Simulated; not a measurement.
Reactions of ClH₂InSe, SMILES `[Cl][InH][SeH]`.

Program: an electronic-structure code. Geometries: PBE0-D4/def2-TZVP. ΔE: electronic, gas phase. CBS: MP2 limit from def2 TZ/QZ plus the TZ coupled-cluster correction, frozen cores. This one scheme is used for every species. Open shells (•) are unrestricted, without spin–orbit coupling. def2 core potentials past Kr. For I, In, Se, Zr outer-core shells are correlated without core-valence functions, which leaves a few kJ/mol of doubt a bond. Scalar relativity is left out up to krypton. One conformer a species, not always the lowest.

Problem. Order these by ΔE at CCSD(T)/CBS, lowest first. (An estimate is asked.)
A. `[Cl][InH][SeH]` + `C[SiH2][SiH]1C=N1` → `C[Se][InH][Cl]` + `[SiH3][SiH]1C=N1`
B. `[Cl][InH][SeH]` + `CC(C)[NH][Zr]([F])([F])[F]` → `CC(C)[NH][InH][Cl]` + `[F][Zr]([F])([F])[SeH]`
C. `[Cl][InH][SeH]` + `COCN` → `NC[SeH]` + `C[O][InH][Cl]`
D. `[Cl][InH][SeH]` + HCl → `[Cl][InH][Cl]` + H₂Se
E. `[Cl][InH][SeH]` → `[Cl][InH]`• + `[SeH]`•
F. `[Cl][InH][SeH]` + H₂ → `[SeH][InH2]` + HCl
G. `[Cl][InH][SeH]` + `C=C(Cl)I` → `[Cl][InH][I]` + `C=C(Cl)[SeH]`
H. `[Cl][InH][SeH]` + `N[Si]1(O)CN1` → `O[Si]1([SeH])CN1` + `[NH2][InH][Cl]`

Solution. G (-9.8 kcal/mol), D (-0.1 kcal/mol), A (+10.9 kcal/mol), B (+16.9 kcal/mol), C (+20.2 kcal/mol), H (+23.2 kcal/mol), F (+25.4 kcal/mol), E (+74.9 kcal/mol).

Largest T1 diagnostic: 0.018, for `[Cl][InH]`•.

Wall-clock times of runs on species here (2 to 16 atoms): PBE0-D4/def2-TZVP relaxation (23 runs), 0.15 s to 1.9 min each on 2 to 4 threads, plus one NVIDIA H100 GPU for 2 of the runs; PBE0-D4/def2-TZVP vibrational analysis (17 runs), 0.15 s to 2.7 min each on 2 to 4 threads. They ran on various AMD EPYC and Arm Neoverse processors (where recorded). Some hosts and some GPUs were shared, and the program was a development build.
